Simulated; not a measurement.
Consider the formal exchange of groups at the Si–C bond: `FCOC[SiH3]` + `BN=CO` → `B/N=C(/O)[SiH3]` + `COCF`.

Calculated with an electronic-structure code (gas phase, PBE0-D4/def2-TZVP geometries, no zero-point term in ΔE). CCSD(T)/CBS is the MP2 limit (def2-TZVPP, def2-QZVPP) plus CCSD(T) − MP2 in def2-TZVPP, frozen cores. Functionals use def2-TZVPP. B3LYP here is the variant with VWN-RPA as its local correlation; programs differ in this. One conformer a species, not always the lowest.

(1) Is it downhill or uphill in electronic energy at CCSD(T)/CBS, and by how much? (Estimate.)

(2) What do these levels give: r2SCAN-D4, B3LYP-D4, ωB97X-V, PBE, B3LYP, SCS-MP2/def2-TZVPP? (An estimate is asked.)

Largest T1 diagnostic among the species: 0.015.

## Answers

(1) Computed: Downhill: ΔE = -13.7 kJ/mol.

(2) The calculation gave: r2SCAN-D4 -11.5, B3LYP-D4 -13.3, ωB97X-V -10.3, PBE -12.1, B3LYP -14.4, SCS-MP2/def2-TZVPP -14.6 kJ/mol.

Wall-clock times of runs on species here: PBE0-D4/def2-TZVP vibrational analysis (3 runs), 52 s to 2.2 min each. They ran on 2 to 4 threads of various Arm Neoverse processors. Shared hosts; development build.
